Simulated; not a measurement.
Someone meant to run SVWN5/STO-3G on C₆H₆N (SMILES Nc1[c]cccc1), doublet, geometry from GFN2-xTB.

The program was given this input:
Input:
```yaml
crystal:
  periodic: [false, false, false]
  atoms:
    - {symbol: N, position_ang: [2.29860263, -0.10269741, -0.43202811]}
    - {symbol: C, position_ang: [0.94730490, -0.07104129, -0.15047653]}
    - {symbol: C, position_ang: [0.15454108, -1.19702592, -0.15877412]}
    - {symbol: C, position_ang: [-1.18662254, -1.21384003, 0.04392116]}
    - {symbol: C, position_ang: [-1.83247905, 0.00333077, 0.27756657]}
    - {symbol: C, position_ang: [-1.08410192, 1.16547363, 0.29608986]}
    - {symbol: C, position_ang: [0.28195560, 1.14034632, 0.08972417]}
    - {symbol: H, position_ang: [2.75252956, -0.99209279, -0.30019751]}
    - {symbol: H, position_ang: [2.83504755, 0.69160033, -0.12177972]}
    - {symbol: H, position_ang: [-1.75091955, -2.13455025, 0.02770138]}
    - {symbol: H, position_ang: [-2.89960850, 0.02395912, 0.44019263]}
    - {symbol: H, position_ang: [-1.57189258, 2.11263484, 0.47896231]}
    - {symbol: H, position_ang: [0.86103691, 2.05386958, 0.11101112]}
basis:
  gaussian:
  orbitals: STO-3G
hamiltonian:
  xc: {name: SVWN5}
magnetization: {spin_polarized: true, initial_magnetization: 1}
```

The log (banner, timings and long lists left out):

```
Error: YAML parse error: error: line 18 column 11: `gaussian:` is empty; name the basis at `orbitals`, or remove the key
  --> <input>:18:11
   |
16 |     - {symbol: H, position_ang: [0.86103691, 2.05386958, 0.11101112]}
17 | basis:
18 |   gaussian:
   |           ^ `gaussian:` is empty; name the basis at `orbitals`, or remove the key
19 |   orbitals: STO-3G
20 | hamiltonian:
   |
```

Problem. Why isn't this the intended calculation, and what should change?

Solution. The block under gaussian lost its indent. The program stops before any SCF cycle: `Error: YAML parse error: error: line 18 column 11: 'gaussian:' is empty; name the basis at 'orbitals', or remove the key`. Mend: indent orbitals under gaussian.
Input:
```diff
   gaussian:
-  orbitals: STO-3G
+    orbitals: STO-3G
 hamiltonian:
```
The mended run converges to -280.74714 Eh.
